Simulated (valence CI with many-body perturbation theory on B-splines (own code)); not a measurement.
Values are calculated unless marked as measured or tabulated.
Fm LXX: what the settings do

Level of theory: relativistic CI+MBPT: three valence electrons over a frozen Dirac-Fock core [Ar] 3d10, a basis of 6 s, 6 p, 5 d, 3 f, 1 g functions for each j, with the one-electron correlation potential Σ1, the two-electron term Σ2, the three-electron term Σ3, Breit, model QED; selected CI, second order for the rest, scaled by the run's own slope (own B-spline code, finite nucleus).

The last digits are not significant, and no measured levels were compared; by estimate large intervals hold to a few tenths of a per cent, small ones and those within an open d or f shell to about a per cent.

The reference run has the lowest level (4s^2 4p1/2) J=1/2 and an ionisation energy of 5517.19 eV. Its largest variational space holds 2873 state functions.

Levels are named by their leading jj configuration (3d3/2^4 stands for four electrons in 3d with j = 3/2), which in mixed levels can hold well under half, so a name can repeat and another be missing. Letters in brackets count levels of one name in rising energy.

Changed runs:
A. three-electron term on → off
B. averaging of valence orbitals over low configurations on → off
C. QED terms on → off; highest l in the core sums 6 → 4
D. box radius (bohr) 1.6373 → 0.2 (bad on purpose)

Excitation energies of the reference run in cm⁻¹, and shifts in cm⁻¹:

```csv
Level,Reference,A,B,C
(4s 4p1/2^2) J=1/2,1395940,-77,+6.5,+33412
(4s^2 4p3/2) J=3/2,4039000,-28,-2.8,-939
(4s 4p1/2 4p3/2) J=3/2 [a],5254240,-225,+12,+32201
(4s 4p1/2 4p3/2) J=5/2,5364950,-164,+10,+32135
(4s 4p1/2 4p3/2) J=3/2 [b],5506000,-68,+4.8,+31220
(4s 4p1/2 4p3/2) J=1/2,5528150,-69,+4.6,+32275
(4s^2 4d3/2) J=3/2,6134850,-26,+53,+9403
(4p1/2^2 4p3/2) J=3/2,6892930,-174,+9.3,+64107
(4s^2 4d5/2) J=5/2,6907410,-45,+54,+6699
(4s 4p1/2 4d3/2) J=3/2 [a],7243150,-282,+53,+41784
(4s 4p1/2 4d3/2) J=5/2,7349470,-206,+58,+41423
(4s 4p1/2 4d3/2) J=1/2,7510670,-78,+71,+41418
Ionisation energy (eV),5517.19,+0.06,+0.0022,+0.85
```

Run D: It gave no result. The program said: "index 2 is out of bounds for axis 1 with size 2".

Run times: 5 timed runs behind this (1 unconverged or failed) lasted 0.4 to 24 s of wall time each (median 22 s), on one thread of Arm Neoverse V1. The hosts were shared, so the times are rough.
